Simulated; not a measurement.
A set of 12 reactions (group exchange), with CCSD(T)/CBS values in kJ/mol:

| reaction | ΔE |
| --- | --- |
| `N#CCF` + `C=C1CCC1` → `C=C1CC(C#N)C1` + `CF` | -30.5 |
| `CN([SiH2]O)[SiH2]F` + BH₃ → `B[SiH2]O` + `CN[SiH2]F` | 97.6 |
| `[Cl][SnH]([Cl])[Cl]` + `FC(F)C(F)C(F)(F)F` → `F[C](F)(F)[Sn]([Cl])([Cl])[Cl]` + `FCC(F)F` | 15.2 |
| `OC(O)=NP` + `C[Si](C)(C)O` → `C[Si](C)(O)P` + `CN=C(O)O` | 40.7 |
| `FC([SiH3])CCl` + `O=C[SeH]` → `O=C([SiH3])[SeH]` + `FCCCl` | -18.8 |
| `[SiH3]OCCCl` + `[CH3][AlH][SiH3]` → `[SiH3][AlH][CH2]CCl` + `CO[SiH3]` | 18.6 |
| `F[CH2][GeH2][SH]` + `OBCl` → `OB(Cl)CF` + `[SH][GeH3]` | -5.6 |
| `[CH3][GeH2][Br]` + `FC=[Se]` → `[CH3][GeH2][CH]=[Se]` + `FBr` | 278.2 |
| `[F][SnH]([F])[SiH3]` + `C#CF` → `[F][SnH]([F])[F]` + `C#C[SiH3]` | -197.5 |
| `OC[SeH]` + `FC1O[SiH2]1` → `FC1([SeH])O[SiH2]1` + CH₃OH | 4.6 |
| `[SiH3][CH]1[CH2][GaH]1` + `[CH3][SnH3]` → `[CH3][SnH2][SiH3]` + `[CH2]1[CH2][GaH]1` | 29.2 |
| `BCCI` + `FC[SiH3]` → `FC[SiH2]CI` + `BC` | -45.8 |

Gas-phase electronic energies from the program, PBE0-D4/def2-TZVP geometries. CBS: MP2 limit from def2 TZ/QZ plus the TZ coupled-cluster correction, frozen cores. This one scheme is used for every species. Functionals use def2-TZVPP. B3LYP here is the variant with VWN-RPA as its local correlation; programs differ in this. Elements past krypton have def2 core potentials. For Br, Ga, Ge, I, Se, Sn outer-core shells are correlated without core-valence functions, which leaves a few kJ/mol of doubt a bond. Scalar relativity is left out up to krypton. Each species was taken in one conformer, which may not be the lowest.

(1) Give the mean, mean absolute and largest difference (level minus CCSD(T)/CBS, kJ/mol) for: PBE-D4, PBE0-D4, B3LYP-D4, ωB97X-V, ωB97M-V, B2PLYP, PBE0, B3LYP, MP2/def2-TZVPP, SCS-MP2/def2-TZVPP, MP2/def2-QZVPP, SCS-MP2/def2-QZVPP, HF/CBS(def2), CCSD/CBS(def2). (An estimate is asked.)

The largest T1 diagnostic in the set is 0.017, for `[SiH3][CH]1[CH2][GaH]1` (customary mark 0.02).

CCSD(T)/CBS is a level of theory with its own doubt, and the functionals carry their triple-zeta basis error, so these figures describe this set and don't rank the functionals.

## Answers

(1) The program gave:
```csv
level,mean,mean absolute,largest
PBE-D4,1.0,8.8,37.3
PBE0-D4,2.1,6.8,32.4
B3LYP-D4,2.3,5.4,20.2
ωB97X-V,1.1,5.7,-18.4
ωB97M-V,3.2,4.1,14.0
B2PLYP,1.7,3.2,7.3
PBE0,2.3,8.3,31.8
B3LYP,2.4,6.9,19.4
MP2/def2-TZVPP,0.4,4.6,-16.6
SCS-MP2/def2-TZVPP,0.2,3.4,-12.4
MP2/def2-QZVPP,-0.4,5.0,-14.1
SCS-MP2/def2-QZVPP,-0.7,3.5,-11.3
HF/CBS(def2),4.5,9.3,31.5
CCSD/CBS(def2),0.3,2.0,-7.2
```

Wall times of runs on species here (2 to 15 atoms): PBE-D4/def2-TZVPP single point (48 runs), 0.5 to 8 s each on 2 to 4 threads, plus one NVIDIA H100 GPU for 4 of the runs; B97M-V/def2-TZVPP single point (36 runs), 1.1 to 19 s each on 2 to 4 threads, plus one NVIDIA H100 GPU for 4 of the runs; MP2/def2-QZVPP single point (40 runs), 3.5 to 41 s each on 2 to 4 threads, plus one NVIDIA H100 GPU for 6 of the runs; PBE0-D4/def2-TZVP vibrational analysis (36 runs), 3.5 s to 3.8 min each on 2 to 4 threads, plus one NVIDIA H100 GPU for 5 of the runs. They ran on various AMD EPYC, Arm Neoverse and Intel Xeon processors (where recorded). Some hosts and some GPUs were shared with other jobs. The program was a development build.
